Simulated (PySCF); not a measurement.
C₂H₁₀AlNSi (SMILES [CH3][Al]([CH3])[SiH2]N), singlet, at the geometry of the source list; PBE/6-31G, C-PCM(n-hexane) (PySCF).

Here is a job for PySCF.
```python
from pyscf import gto, scf, dft, solvent

mol = gto.M(
    atom='''
Si    1.578300   -0.548400   -0.861300
N     2.694100    0.392300    0.095900
Al   -0.663500    0.028400   -0.099400
C    -1.696800   -1.475100    0.714700
C    -1.447900    1.862700   -0.150900
H     2.071800   -0.284900   -2.230200
H     1.851000   -2.015100   -0.706200
H     3.682000    0.271000   -0.071400
H     2.539800    0.417700    1.090100
H    -2.704200   -1.581500    0.295100
H    -1.840800   -1.365700    1.796500
H    -1.196700   -2.440600    0.569800
H    -2.457600    1.873400   -0.586600
H    -0.851700    2.589300   -0.717000
H    -1.557700    2.276400    0.860800
''',
    basis='6-31g',
    charge=0,
    spin=0,
    verbose=4,
)

mf = dft.RKS(mol)
mf.xc = 'pbe'
mf = mf.PCM()
mf.with_solvent.method = 'C-PCM'
mf.with_solvent.eps = 1.8819
mf.kernel()
mf.analyze()
```

Output, abridged:

```
PySCF version 2.14.0

[INPUT] verbose = 4
[INPUT] num. atoms = 15
[INPUT] num. electrons = 56
[INPUT] charge = 0
[INPUT] spin (= nelec alpha-beta = 2S) = 0
[INPUT] symmetry False subgroup None
[INPUT] Mole.unit = angstrom
[INPUT] Symbol           X                Y                Z      unit          X                Y                Z       unit  Magmom
[...]
nuclear repulsion = 261.939669783938
number of shells = 49
number of NR pGTOs = 198
number of NR cGTOs = 73
basis = 6-31g
ecp = {}

******** <class 'pyscf.solvent._attach_solvent.PCMRKS'> ********
method = PCMRKS
initial guess = minao
damping factor = 0
level_shift factor = 0
DIIS = <class 'pyscf.scf.diis.CDIIS'>
diis_start_cycle = 1
diis_space = 8
diis_damp = 0
SCF conv_tol = 1e-09
SCF conv_tol_grad = None
SCF max_cycles = 50
direct_scf = True
direct_scf_tol = 1e-13
XC library pyscf.dft.libxc version 7.1.2
    S. Lehtola, C. Steigemann, M. J. T. Oliveira, and M. A. L. Marques,  SoftwareX 7, 1–5 (2018)
XC functionals = pbe
    J. P. Perdew, K. Burke, and M. Ernzerhof,  Phys. Rev. Lett. 77, 3865 (1996)
    J. P. Perdew, K. Burke, and M. Ernzerhof,  Phys. Rev. Lett. 78, 1396 (1997)
    J. P. Perdew, K. Burke, and M. Ernzerhof,  Phys. Rev. Lett. 77, 3865 (1996)
    J. P. Perdew, K. Burke, and M. Ernzerhof,  Phys. Rev. Lett. 78, 1396 (1997)
radial grids:
    Treutler-Ahlrichs [JCP 102, 346 (1995); DOI:10.1063/1.469408] (M4) radial grids

becke partition: Becke, JCP 88, 2547 (1988); DOI:10.1063/1.454033
pruning grids: <function nwchem_prune>
grids dens level: 3
symmetrized grids: False
atomic radii adjust function: <function treutler_atomic_radii_adjust>
small_rho_cutoff = 0
******** <class 'pyscf.solvent.pcm.PCM'> (In testing) ********

WARN: PCM is an experimental feature. It is still in testing.
Features and APIs may be changed in the future.

lebedev_order = 29 (302 grids per sphere)
eps = 1.8819
frozen = False
Set gradient conv threshold to 3.16228e-05
Initial guess from minao.
tot grids = 178584
PCM E_diel = -0.000325282465830214
Solvent Energy = -0.000325282465830214
init E= -668.240745579684
[...]
PCM E_diel = -0.00785841417882888
Solvent Energy = -0.00785841417882888
cycle= 1 E= -668.156523571016  delta_E= 0.0842  |g|= 0.826  |ddm|=  3.3
[...]
PCM E_diel = -0.00804689289191702
Solvent Energy = -0.00804689289191702
cycle= 2 E= -667.74317281851  delta_E= 0.413  |g|= 1.45  |ddm|= 2.52
[...]
PCM E_diel = -0.00537898980306882
Solvent Energy = -0.00537898980306882
cycle= 3 E= -668.324568027144  delta_E= -0.581  |g|= 0.19  |ddm|= 1.96
[...]
PCM E_diel = -0.00511134195693271
Solvent Energy = -0.00511134195693271
cycle= 4 E= -668.333273826351  delta_E= -0.00871  |g|= 0.0617  |ddm|= 0.268
[...]
PCM E_diel = -0.00526249020841384
Solvent Energy = -0.00526249020841384
cycle= 5 E= -668.33423980769  delta_E= -0.000966  |g|= 0.0124  |ddm|= 0.093
[...]
PCM E_diel = -0.00518030097491571
Solvent Energy = -0.00518030097491571
cycle= 6 E= -668.334309968229  delta_E= -7.02e-05  |g|= 0.00262  |ddm|= 0.0312
[...]
PCM E_diel = -0.00518378050658557
Solvent Energy = -0.00518378050658557
cycle= 7 E= -668.334312822358  delta_E= -2.85e-06  |g|= 0.000365  |ddm|= 0.00536
[...]
PCM E_diel = -0.0051854568422112
Solvent Energy = -0.0051854568422112
cycle= 8 E= -668.334312858286  delta_E= -3.59e-08  |g|= 0.000216  |ddm|= 0.000751
[...]
PCM E_diel = -0.00518532041386371
Solvent Energy = -0.00518532041386371
cycle= 9 E= -668.334312871655  delta_E= -1.34e-08  |g|= 4.05e-05  |ddm|= 0.000258
[...]
PCM E_diel = -0.00518516617837001
Solvent Energy = -0.00518516617837001
cycle= 10 E= -668.334312872196  delta_E= -5.4e-10  |g|= 7.67e-06  |ddm|= 7.42e-05
[...]
PCM E_diel = -0.00518527907421298
Solvent Energy = -0.00518527907421298
Extra cycle  E= -668.334312872198  delta_E= -2.27e-12  |g|= 1.01e-05  |ddm|= 3e-05
converged SCF energy = -668.334312872198
**** SCF Summaries ****
Total Energy =                        -668.334312872197870
Nuclear Repulsion Energy =             261.939669783938086
One-electron Energy =                -1443.025897555851770
Two-electron Energy =                  512.757100178790097
Two-electron Coulomb Energy =          573.377873529854696
DFT Exchange-Correlation Energy =      -60.620773351064599
HOMO-LUMO gap [eV] =                     2.942052469524636
**** MO energy ****
[...]
 ** Mulliken pop on meta-lowdin orthogonal AOs  **
 ** Mulliken pop  **
 ** Mulliken atomic charges  **
charge of    0Si =      0.25373
charge of    1N =     -0.66764
charge of    2Al =      0.60116
charge of    3C =     -0.60617
charge of    4C =     -0.59811
charge of    5H =     -0.05976
charge of    6H =     -0.10633
charge of    7H =      0.22027
charge of    8H =      0.21471
charge of    9H =      0.12470
charge of   10H =      0.12601
charge of   11H =      0.11991
charge of   12H =      0.12593
charge of   13H =      0.12366
charge of   14H =      0.12794
Dipole moment(X, Y, Z, Debye): -0.67240, -0.10115,  1.31935
```
